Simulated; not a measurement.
All-electron atom: Ar I in [He] 2s2 2p5 3s2 3p6 4f1 (not the ground configuration).

All-electron calculation, Dirac Kohn-Sham, exchange-only LDA, spin-unpolarised, spherical densities, finite nucleus; open shells fill j = l - 1/2 first; Fermi nuclear charge, rms radius 3.4274 fm. Program: a radial shooting solver on a logarithmic mesh with Libxc functionals.

Energy parts (eV):
| part | energy |
|---|---|
| total | -14077.263 |
| kinetic | 14181.249 |
| electron-nucleus | -33331.280 |
| Hartree | 5794.613 |
| exchange | -721.843 |

Orbitals (lengths in bohr, moments of r in powers of bohr; r(90%) holds 90 % of the orbital's charge):
orbital	occ.	eigenvalue (eV)	r(90%)	<1/r>
1s1/2	2	-3161.564	0.153	17.65
2s1/2	2	-330.5132	0.635	3.619
2p1/2	2	-268.5212	0.603	3.550
2p3/2	3	-266.1653	0.606	3.520
3s1/2	2	-36.6223	1.98	1.070
3p1/2	2	-21.8457	2.27	0.9455
3p3/2	4	-21.6101	2.29	0.9391
4f5/2	1	-0.1953	29.1	0.05518
4f7/2	0	-0.1953	29.1	0.05518

The highest occupied level is 4f5/2 at -0.195 eV. The density falls to 0.001 e/bohr^3 at r = 3.37 bohr. Summed over all electrons, <r^2> = 477.7 bohr^2, which gives a Langevin (diamagnetic) susceptibility term of -378 x 10^-6 cm^3/mol. The electron density at the nucleus is 4325 e/bohr^3.

The run behind this took 0.09 s (wall time) on one thread (processor not recorded).
